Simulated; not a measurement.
Values are calculated unless marked as measured or tabulated.
All-electron atom: the dysprosium ion Dy2+ in [Xe] 4f10.

Code: a radial shooting solver on a logarithmic mesh with Libxc functionals. Model: scalar-relativistic Kohn-Sham, MS2 meta-GGA, spin-polarised, spherical densities, finite nucleus; open shells are filled with parallel spins first (spin-orbit coupling, left out, can overturn this in heavy ions); meta-GGA in the generalised Kohn-Sham scheme; Fermi nuclear charge, rms radius 5.2218 fm.

Energy parts (hartree):
part                       energy
total                 -12155.2271
kinetic                13112.3884
electron-nucleus      -29713.0591
Hartree                 4707.4914
exchange-correlation    -262.0477

Orbitals (lengths in bohr, moments of r in powers of bohr):
\begin{tabular}{lrrr}
orbital & occ. & eigenvalue (hartree) & <r> \\ \hline
1s up & 1 & -1973.770 & 0.02111 \\
1s down & 1 & -1973.770 & 0.02111 \\
2s up & 1 & -329.4042 & 0.08971 \\
2s down & 1 & -329.4022 & 0.08971 \\
2p up & 3 & -292.1244 & 0.07945 \\
2p down & 3 & -292.1227 & 0.07945 \\
3s up & 1 & -73.93264 & 0.2342 \\
3s down & 1 & -73.89332 & 0.2341 \\
3p up & 3 & -62.44006 & 0.2333 \\
3p down & 3 & -62.39410 & 0.2331 \\
3d up & 5 & -47.71361 & 0.2123 \\
3d down & 5 & -47.67021 & 0.2121 \\
4s up & 1 & -15.16516 & 0.5295 \\
4s down & 1 & -15.04332 & 0.5296 \\
4p up & 3 & -11.37683 & 0.5612 \\
4p down & 3 & -11.25172 & 0.5613 \\
4d up & 5 & -6.22546 & 0.6094 \\
4d down & 5 & -6.09294 & 0.6103 \\
5s up & 1 & -2.34677 & 1.296 \\
5s down & 1 & -2.28986 & 1.311 \\
5p up & 3 & -1.46978 & 1.526 \\
5p down & 3 & -1.42971 & 1.545 \\
4f up & 7 & -0.67324 & 0.8524 \\
4f down & 3 & -0.55134 & 0.8953 \\
6s up & 0 & -0.52609 & 3.366 \\
6s down & 0 & -0.51405 & 3.433 \\
5d up & 0 & -0.50124 & 2.419 \\
5d down & 0 & -0.48179 & 2.489 \\
\end{tabular}

The highest occupied level is 4f down at -15.003 eV. The electron density at the nucleus is 7.773e+05 e/bohr^3 (large components only). For comparison, the ionisation energy in NIST's Atomic Spectra Database is 22.89 eV (semi-empirical). In exact Kohn-Sham theory the highest level is minus the ionisation energy, but local and semilocal functionals leave it too shallow, through self-interaction and a potential that decays too fast; potentials with the right tail come closer. The spin density at the nucleus is 2.85 e/bohr^3 (1s 0.01, 2s -0.83, 3s -14.33, 4s 4.55, 5s 13.44).

Cost: the run behind this took 0.35 s of wall time on one thread (processor not recorded).
